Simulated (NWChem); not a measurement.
System: CH$_{7}$AlO; SMILES of its parts O.[CH3][AlH2]

```xyz
10

Al     0.6497     0.1217     0.0000
H      1.4108    -0.2623    -1.3799
H      1.4108    -0.2623     1.3799
C     -0.6133     1.6386     0.0000
H     -1.2681     1.6486    -0.8972
H     -0.0604     2.6035     0.0000
H     -1.2681     1.6486     0.8972
O     -0.5448    -1.5698     0.0000
H     -0.3165    -2.1152    -0.7790
H     -0.3165    -2.1152     0.7790
```
Atoms are numbered in this order, from 1.

Program: NWChem. Pople sets run with spherical d functions. Geometry: optimised at PBE-D3(BJ)/def2-SVP. Level M06-L/6-31G*: energy and gradient on several grids; changes count from the extra-fine grid, which is no exact limit either.

```csv
grid,size of the energy change (μHa),largest change of a gradient component (μHa/bohr),"time, medium = 1 (rough)"
xcoarse,9000,7000,about 1
coarse,1000,600,about 1
medium,30,200,about 1
fine,20,100,about 1
xfine,< 10,< 30,4
```
